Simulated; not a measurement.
`C=C[O][AlH2]`, relaxed with RKS PBE0-D4/def2-TZVP from a PBE-D4/def2-SVP geometry. The force threshold is 0.005 eV/Å; the program also tests the step.

Total charge 0; spin multiplicity 1.

Start:

```xyz
9

C     1.028   -0.424    1.622
C     0.337    0.226    0.667
O    -0.145   -0.375   -0.445
Al   -1.073    0.099   -1.831
H     1.392    0.122    2.502
H     1.237   -1.502    1.537
H     0.128    1.312    0.756
H    -1.356   -1.074   -2.862
H    -1.549    1.617   -1.946
```

| step | energy (eV) | largest force (eV/Å) | largest move (Å) |
| --- | --- | --- | --- |
| 1 | -10793.4592 | 0.620 | 0.000 |
| 2 | -10793.5037 | 0.415 | 0.032 |
| 3 | -10793.5107 | 0.050 | 0.026 |
| 4 | -10793.5108 | 0.035 | 0.009 |
| 5 | -10793.5109 | 0.015 | 0.004 |
| 6 | -10793.5110 | 0.015 | 0.007 |
| 7 (rejected) | -10793.5109 | 0.114 | 0.015 |
| 8 | -10793.5111 | 0.014 | 0.007 |
| 9 | -10793.5112 | 0.001 | 0.011 |
| 10 | -10793.5112 | 0.003 | 0.007 |

End:

```xyz
9

C     1.016   -0.409    1.600
C     0.323    0.209    0.654
O    -0.147   -0.410   -0.443
Al   -1.049    0.086   -1.796
H     1.367    0.148    2.459
H     1.241   -1.466    1.534
H     0.100    1.275    0.727
H    -1.366   -1.037   -2.851
H    -1.486    1.604   -1.883
```

Hardware: 2 threads of an Arm Neoverse V1 on a shared host. Wall time 37 s, peak host memory 0.32 GiB.
